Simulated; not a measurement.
Results of a calculation; reference values are marked as such.
The cerium ion Ce3+, 55 electrons, occupied as [Xe] 4f1 (the NIST ground configuration). Code: a radial shooting solver on a logarithmic mesh with Libxc functionals. Model: Dirac Kohn-Sham, Wu-Cohen GGA, spin-unpolarised, spherical densities, finite nucleus; open shells fill j = l - 1/2 first; Fermi nuclear charge, rms radius 4.8771 fm.

Unscreened Slater integrals over Kohn-Sham orbitals (eV). Large and small components are both included. Empty in this configuration: 4f7/2.

integral,value
"F0(4f5/2,4f5/2)",23.949
"F2(4f5/2,4f5/2)",11.178
"F4(4f5/2,4f5/2)",6.9703
"F0(4f5/2,5p3/2)",16.517
"F2(4f5/2,5p3/2)",6.1878
"G2(4f5/2,5p3/2)",3.5455
"G4(4f5/2,5p3/2)",2.7000
"F0(4f5/2,5p1/2)",17.068
"G2(4f5/2,5p1/2)",3.9245
"F0(4f5/2,5s1/2)",18.404
"G3(4f5/2,5s1/2)",4.0352
"F0(4f5/2,4f7/2)",23.847
"F2(4f5/2,4f7/2)",11.128
"F4(4f5/2,4f7/2)",6.9382
"G2(4f5/2,4f7/2)",11.113
"G4(4f5/2,4f7/2)",6.9290
"G6(4f5/2,4f7/2)",4.9723
"F0(5p3/2,5p3/2)",14.093
"F2(5p3/2,5p3/2)",7.6466
"F0(5p3/2,5p1/2)",14.382
"G2(5p3/2,5p1/2)",7.7510
"F0(5p3/2,5s1/2)",15.038
"G1(5p3/2,5s1/2)",10.022
"F0(5p3/2,4f7/2)",16.486
"F2(5p3/2,4f7/2)",6.2120
"G2(5p3/2,4f7/2)",3.5903
"G4(5p3/2,4f7/2)",2.7290
"F0(5p1/2,5p1/2)",14.696
"F0(5p1/2,5s1/2)",15.413
"G1(5p1/2,5s1/2)",10.577
"F0(5p1/2,4f7/2)",17.033
"G4(5p1/2,4f7/2)",2.9894
"F0(5s1/2,5s1/2)",16.278
"F0(5s1/2,4f7/2)",18.361
"G3(5s1/2,4f7/2)",4.0695
"F0(4f7/2,4f7/2)",23.747
"F2(4f7/2,4f7/2)",11.079
"F4(4f7/2,4f7/2)",6.9070
"F6(4f7/2,4f7/2)",4.9562

The calculation behind this took 0.12 s on one thread (processor not recorded).
